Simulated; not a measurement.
A set of 12 reactions (redistribution), with CCSD(T)/CBS values in kJ/mol:

```
                                                                                                     reaction      ΔE
                           `[CH3][Ga]([NH2])[NH2]` + `O[Si](F)(F)F` → `[NH2][Ga]([NH2])[OH]` + `C[Si](F)(F)F`    38.8
`[OH][Zr]([OH])([OH])[Cl]` + `CC(C)[O][In]([Cl])[Cl]` → `CC(C)[O][Zr]([OH])([OH])[Cl]` + `[OH][In]([Cl])[Cl]`   -11.1
                                                 `C#[C][AlH][GeH3]` + `NBF` → `C#[C][AlH][F]` + `N[BH][GeH3]`   -25.4
                                        `C[SiH2]SS` + `O[SiH2][SiH](O)Cl` → `C[SiH2][SiH](O)Cl` + `O[SiH2]SS`   -15.6
                                                 `N[SiH](N)O` + `CB(N)O[SiH3]` → `N[Si](N)(O)O[SiH3]` + `CBN`   -20.9
                                      `O[SiH2][SiH](O)[SiH3]` + `CB(S)S` → `O[SiH2][SiH](O)S` + `CB([SiH3])S`    10.8
                                                  `B[SiH2]CN` + `FC([SiH3])SS` → `BSC(F)[SiH3]` + `NC[SiH2]S`  -212.3
                                      `O[SiH2][SiH](O)[SiH3]` + `FC1BN1` → `[SiH3]C1BN1` + `O[SiH2][SiH](O)F`  -203.5
                                  `C=C[Te][SiH3]` + `F[SiH](F)[SiH3]` → `[SiH3][TeH]` + `C=C[Si](F)(F)[SiH3]`   -43.3
                                    `[SiH3][B]1[O][GeH2]1` + `C[SiH2]O` → `O[SiH2][SiH3]` + `C[B]1[O][GeH2]1`    -4.6
                                       `[SeH][SiH]1BS1` + `B[CH2][GeH3]` → `B1[SiH2]S1` + `B[CH2][GeH2][SeH]`     7.4
                                        `[SiH3][AlH][Br]` + `B[SiH](C)C` → `[BH2][AlH][SiH3]` + `C[SiH](C)Br`    62.2
```

Isolated molecules relaxed with PBE0-D4/def2-TZVP; ΔE leaves out vibrations. CCSD(T)/CBS adds triple-zeta CCSD(T) − MP2 to the extrapolated MP2 energy (def2 sets, frozen cores). This one scheme is used for every species. DFT in def2-TZVPP. Elements past krypton have def2 core potentials. For Br, Ga, Ge, In, Se, Te, Zr outer-core shells are correlated without core-valence functions, which leaves a few kJ/mol of doubt a bond. Scalar relativity is left out up to krypton. Each species was taken in one conformer, which may not be the lowest.

Q: Give the mean, mean absolute and largest difference (level minus CCSD(T)/CBS, kJ/mol) for: PBE-D4, r2SCAN-D4, PBE0-D4, ωB97M-V, PBE, r2SCAN, PBE0, MP2/def2-TZVPP, CCSD/def2-TZVPP, CCSD(T)/def2-TZVPP, HF/def2-QZVPP, MP2/def2-QZVPP, SCS-MP2/def2-QZVPP, MP2/CBS(def2). (Estimate.)

A: the program gave:
| level | mean | mean absolute | largest |
| --- | --- | --- | --- |
| PBE-D4 | 4.0 | 8.0 | 34.4 |
| r2SCAN-D4 | 1.1 | 3.9 | 15.0 |
| PBE0-D4 | 2.5 | 6.5 | 25.7 |
| ωB97M-V | -0.4 | 2.4 | -8.6 |
| PBE | 3.9 | 8.2 | 33.8 |
| r2SCAN | 1.1 | 3.9 | 14.6 |
| PBE0 | 2.5 | 6.6 | 24.9 |
| MP2/def2-TZVPP | -2.1 | 3.5 | -13.0 |
| CCSD/def2-TZVPP | -0.8 | 2.3 | -5.2 |
| CCSD(T)/def2-TZVPP | -0.3 | 2.2 | 4.1 |
| HF/def2-QZVPP | -2.2 | 6.0 | 14.9 |
| MP2/def2-QZVPP | -2.0 | 3.5 | -14.4 |
| SCS-MP2/def2-QZVPP | -1.7 | 3.2 | -12.0 |
| MP2/CBS(def2) | -1.7 | 3.5 | -15.2 |

The largest T1 diagnostic in the set is 0.017, for `B1[SiH2]S1` (customary mark 0.02).

CCSD(T)/CBS is a level of theory with its own doubt, and the functionals carry their triple-zeta basis error, so these figures describe this set and don't rank the functionals.

Wall times of runs on species here (5 to 17 atoms): PBE-D4/def2-TZVPP single point (47 runs), 0.45 to 6.5 s each on 2 to 4 threads, plus one NVIDIA H100 GPU for 4 of the runs; r2SCAN-D4/def2-TZVPP single point (47 runs), 0.8 to 9.5 s each on 2 to 4 threads, plus one NVIDIA H100 GPU for 4 of the runs; wB97M-V/def2-TZVPP single point (47 runs), 1.6 to 22 s each on 2 to 4 threads, plus one NVIDIA H100 GPU for 4 of the runs; CCSD(T)/def2-QZVPP single point (3 runs), 12 s to 2.8 min each on 2 threads, plus one NVIDIA H100 GPU for 2 of the runs; PBE0-D4/def2-TZVP relaxation (47 runs), 3 s to 3.4 min each on 2 to 4 threads, plus one NVIDIA H100 GPU for 4 of the runs; PBE0-D4/def2-TZVP vibrational analysis (35 runs), 11 s to 3.7 min each on 2 to 4 threads. They ran on various AMD EPYC, Arm Neoverse and Intel Xeon processors (where recorded). Some hosts and some GPUs were shared, and the program was a development build.
